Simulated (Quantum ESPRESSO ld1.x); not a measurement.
Input (ld1.x (Quantum ESPRESSO 7.5)):

```
 &input
    atom='Rn',
    iswitch=1,
    rel=2,
    dft='PBESOL',
    config='[Hg] 6p5 7s0 5f0 6d0 7p0',
    rel_dist='energy',
    verbosity='high',
    lsmall=.true.,
    prefix='ld1',
    max_out_wfc=37,
    file_charge='ld1.rho',
 /
```

It prints (banner and zero overlaps left out):

```
     Program LD1 v.7.5 starts

     --------------------------- All-electron run ----------------------------

     dirac relativistic calculation

     atomic number is 86.00
     dft =PBESOL   lsd =0 sic =0 latt =0  beta=0.20 tr2=1.0E-14
     Exchange-correlation= PBESOL
                           (   1   4  10   8   0   0   0)
     mesh =2133 r(mesh) =  99.64887 a.u. xmin = -8.00 dx = 0.00800
     1 Ry =  13.60569312 eV, c = 137.03599908

     n l j   nl                  e(Ry)          e(Ha)          e(eV)
     Spin orbit split results
     1 0 0.5 1S 1( 2.00)   -7234.609200869   -3617.304600435 -98431.8726518
     2 0 0.5 2S 1( 2.00)   -1316.632599819    -658.316299910 -17913.6991089
     2 1 0.5 2P 1( 2.00)   -1266.558072884    -633.279036442 -17232.4004621
     2 1 1.5 2P 1( 4.00)   -1064.417075482    -532.208537741 -14482.1320839
     3 0 0.5 3S 1( 2.00)    -323.324404300    -161.662202150  -4399.0526241
     3 1 0.5 3P 1( 2.00)    -300.671505946    -150.335752973  -4090.8442407
     3 1 1.5 3P 1( 4.00)    -254.954206900    -127.477103450  -3468.8286995
     4 0 0.5 4S 1( 2.00)     -77.542567807     -38.771283903  -1055.0203816
     4 1 0.5 4P 1( 2.00)     -67.574163497     -33.787081749   -919.3933316
     4 1 1.5 4P 1( 4.00)     -56.075389451     -28.037694725   -762.9445406
     3 2 1.5 3D 1( 4.00)    -218.289046557    -109.144523279  -2969.9737796
     3 2 2.5 3D 1( 6.00)    -208.719191379    -104.359595689  -2839.7692668
     5 0 0.5 5S 1( 2.00)     -15.424427907      -7.712213953   -209.8600327
     5 1 0.5 5P 1( 2.00)     -11.812829118      -5.906414559   -160.7217279
     5 1 1.5 5P 1( 4.00)      -9.402421229      -4.701210615   -127.9264579
     4 2 1.5 4D 1( 4.00)     -39.976582920     -19.988291460   -543.9091193
     4 2 2.5 4D 1( 6.00)     -37.835196307     -18.917598153   -514.7740702
     6 0 0.5 6S 1( 2.00)      -2.241096012      -1.120548006    -30.4916646
     5 2 1.5 5D 1( 4.00)      -4.239300534      -2.119650267    -57.6786221
     5 2 2.5 5D 1( 6.00)      -3.913531628      -1.956765814    -53.2463104
     4 3 2.5 4F 1( 6.00)     -16.813414197      -8.406707099   -228.7581539
     4 3 3.5 4F 1( 8.00)     -16.295886823      -8.147943412   -221.7168353
     6 1 0.5 6P 1( 2.00)      -1.377418541      -0.688709270    -18.7407340
     6 1 1.5 6P 1( 3.00)      -1.086019122      -0.543009561    -14.7760429
     7 0 0.5 7S 1( 0.00)      -0.409063385      -0.204531693     -5.5655909
     5 3 2.5 5F 1( 0.00)      -0.068359515      -0.034179758     -0.9300786
     5 3 3.5 5F 1( 0.00)      -0.068314934      -0.034157467     -0.9294720
     6 2 1.5 6D 1( 0.00)      -0.285032233      -0.142516117     -3.8780611
     6 2 2.5 6D 1( 0.00)      -0.271880736      -0.135940368     -3.6991259
     7 1 0.5 7P 1( 0.00)      -0.257261210      -0.128630605     -3.5002171
     7 1 1.5 7P 1( 0.00)      -0.223893516      -0.111946758     -3.0462265
     Averaged results
     1 0     1S 1( 2.00)   -7234.609200869   -3617.304600435 -98431.8726518
     2 0     2S 1( 2.00)   -1316.632599819    -658.316299910 -17913.6991089
     2 1     2P 1( 6.00)   -1131.797407949    -565.898703975 -15398.8882100
     3 0     3S 1( 2.00)    -323.324404300    -161.662202150  -4399.0526241
     3 1     3P 1( 6.00)    -270.193306582    -135.096653291  -3676.1672132
     4 0     4S 1( 2.00)     -77.542567807     -38.771283903  -1055.0203816
     4 1     4P 1( 6.00)     -59.908314133     -29.954157066   -815.0941376
     3 2     3D 1(10.00)    -212.547133450    -106.273566725  -2891.8510719
     5 0     5S 1( 2.00)     -15.424427907      -7.712213953   -209.8600327
     5 1     5P 1( 6.00)     -10.205890526      -5.102945263   -138.8582145
     4 2     4D 1(10.00)     -38.691750952     -19.345875476   -526.4280898
     6 0     6S 1( 2.00)      -2.241096012      -1.120548006    -30.4916646
     5 2     5D 1(10.00)      -4.043839191      -2.021919595    -55.0192351
     4 3     4F 1(14.00)     -16.517684269      -8.258842135   -224.7345433
     6 1     6P 1( 5.00)      -1.183152262      -0.591576131    -16.0976066
     7 0     7S 1( 0.00)      -0.409063385      -0.204531693     -5.5655909
     5 3     5F 1( 0.00)      -0.068334040      -0.034167020     -0.9297320
     6 2     6D 1( 0.00)      -0.277141335      -0.138570668     -3.7707000
     7 1     7P 1( 0.00)      -0.235016081      -0.117508040     -3.1975567

     final scf error:  4.7E-15 reached in  30 iterations

     Etot =  -47229.707851 Ry,  -23614.853926 Ha, -642592.911311 eV

     Ekin =   56061.897866 Ry,   28030.948933 Ha,  762760.978259 eV
     Encl = -120388.514688 Ry,  -60194.257344 Ha,-1637969.186373 eV
     Eh   =   17932.851316 Ry,    8966.425658 Ha,  243988.871831 eV
     Exc  =    -835.942346 Ry,    -417.971173 Ha,  -11373.575028 eV

     normalization and overlap integrals

     s(1S/1S) =  1.000000  <r> =   0.0150  <r2> =    0.0003  r(max) =   0.0091
     LC norm =  0.89088200 + SC norm =  0.10911800 =  1.00000000
     s(2S/2S) =  1.000000  <r> =   0.0625  <r2> =    0.0047  r(max) =   0.0536
     LC norm =  0.97462311 + SC norm =  0.02537689 =  1.00000000
     s(2P/2P) =  1.000000  <r> =   0.0510  <r2> =    0.0033  r(max) =   0.0395
     LC norm =  0.97452514 + SC norm =  0.02547486 =  1.00000000
     s(2P/2P) =  1.000000  <r> =   0.0605  <r2> =    0.0045  r(max) =   0.0472
     LC norm =  0.97792561 + SC norm =  0.02207439 =  1.00000000
     s(3S/3S) =  1.000000  <r> =   0.1625  <r2> =    0.0304  r(max) =   0.1504
     LC norm =  0.99139028 + SC norm =  0.00860972 =  1.00000000
     s(3P/3P) =  1.000000  <r> =   0.1533  <r2> =    0.0275  r(max) =   0.1400
     LC norm =  0.99144264 + SC norm =  0.00855736 =  1.00000000
     s(3P/3P) =  1.000000  <r> =   0.1704  <r2> =    0.0337  r(max) =   0.1566
     LC norm =  0.99243726 + SC norm =  0.00756274 =  1.00000000
     s(4S/4S) =  1.000000  <r> =   0.3565  <r2> =    0.1436  r(max) =   0.3374
     LC norm =  0.99696805 + SC norm =  0.00303195 =  1.00000000
     s(4P/4P) =  1.000000  <r> =   0.3563  <r2> =    0.1446  r(max) =   0.3348
     LC norm =  0.99706715 + SC norm =  0.00293285 =  1.00000000
     s(4P/4P) =  1.000000  <r> =   0.3917  <r2> =    0.1743  r(max) =   0.3685
     LC norm =  0.99745226 + SC norm =  0.00254774 =  1.00000000
     s(3D/3D) =  1.000000  <r> =   0.1475  <r2> =    0.0255  r(max) =   0.1212
     LC norm =  0.99254551 + SC norm =  0.00745449 =  1.00000000
     s(3D/3D) =  1.000000  <r> =   0.1527  <r2> =    0.0272  r(max) =   0.1261
     LC norm =  0.99280432 + SC norm =  0.00719568 =  1.00000000
     s(5S/5S) =  1.000000  <r> =   0.7693  <r2> =    0.6623  r(max) =   0.7216
     LC norm =  0.99911451 + SC norm =  0.00088549 =  1.00000000
     s(5P/5P) =  1.000000  <r> =   0.8112  <r2> =    0.7403  r(max) =   0.7510
     LC norm =  0.99920457 + SC norm =  0.00079543 =  1.00000000
     s(5P/5P) =  1.000000  <r> =   0.8956  <r2> =    0.9023  r(max) =   0.8201
     LC norm =  0.99932975 + SC norm =  0.00067025 =  1.00000000
     s(4D/4D) =  1.000000  <r> =   0.3925  <r2> =    0.1778  r(max) =   0.3569
     LC norm =  0.99765626 + SC norm =  0.00234374 =  1.00000000
     s(4D/4D) =  1.000000  <r> =   0.4035  <r2> =    0.1876  r(max) =   0.3656
     LC norm =  0.99775288 + SC norm =  0.00224712 =  1.00000000
     s(6S/6S) =  1.000000  <r> =   1.8411  <r2> =    3.8039  r(max) =   1.6449
     LC norm =  0.99982656 + SC norm =  0.00017344 =  1.00000000
     s(5D/5D) =  1.000000  <r> =   1.0572  <r2> =    1.2794  r(max) =   0.9173
     LC norm =  0.99951749 + SC norm =  0.00048251 =  1.00000000
     s(5D/5D) =  1.000000  <r> =   1.0921  <r2> =    1.3660  r(max) =   0.9471
     LC norm =  0.99954514 + SC norm =  0.00045486 =  1.00000000
     s(4F/4F) =  1.000000  <r> =   0.4044  <r2> =    0.1938  r(max) =   0.3191
     LC norm =  0.99810304 + SC norm =  0.00189696 =  1.00000000
     s(4F/4F) =  1.000000  <r> =   0.4102  <r2> =    0.1992  r(max) =   0.3242
     LC norm =  0.99814233 + SC norm =  0.00185767 =  1.00000000
     s(6P/6P) =  1.000000  <r> =   2.1510  <r2> =    5.2364  r(max) =   1.8546
     LC norm =  0.99987531 + SC norm =  0.00012469 =  1.00000000
     s(6P/6P) =  1.000000  <r> =   2.4373  <r2> =    6.7270  r(max) =   2.0910
     LC norm =  0.99990374 + SC norm =  0.00009626 =  1.00000000
     s(7S/7S) =  1.000000  <r> =   4.8523  <r2> =   26.4036  r(max) =   4.3304
     LC norm =  0.99997396 + SC norm =  0.00002604 =  1.00000000
     s(5F/5F) =  1.000000  <r> =  14.5592  <r2> =  246.9029  r(max) =  12.8540
     LC norm =  0.99999814 + SC norm =  0.00000186 =  1.00000000
     s(5F/5F) =  1.000000  <r> =  14.5884  <r2> =  247.7311  r(max) =  12.8540
     LC norm =  0.99999818 + SC norm =  0.00000182 =  1.00000000
     s(6D/6D) =  1.000000  <r> =   4.3192  <r2> =   21.8459  r(max) =   3.3792
     LC norm =  0.99997164 + SC norm =  0.00002836 =  1.00000000
     s(6D/6D) =  1.000000  <r> =   4.4861  <r2> =   23.5396  r(max) =   3.5172
     LC norm =  0.99997379 + SC norm =  0.00002621 =  1.00000000
     s(7P/7P) =  1.000000  <r> =   6.1315  <r2> =   42.3641  r(max) =   5.3744
     LC norm =  0.99998352 + SC norm =  0.00001648 =  1.00000000
     s(7P/7P) =  1.000000  <r> =   6.8118  <r2> =   52.2901  r(max) =   6.0114
     LC norm =  0.99998625 + SC norm =  0.00001375 =  1.00000000

     LC charge = 84.37137739 + SC charge =  0.62862261 = 85.00000000

     ------------------------ End of All-electron run ------------------------
```

Run on one thread of a shared host, so times are rough (Intel(R) Xeon(R) Processor @ 2.60GHz): 0.85 s of CPU time, 0.88 s wall, 30 iterations on 2133 mesh points.
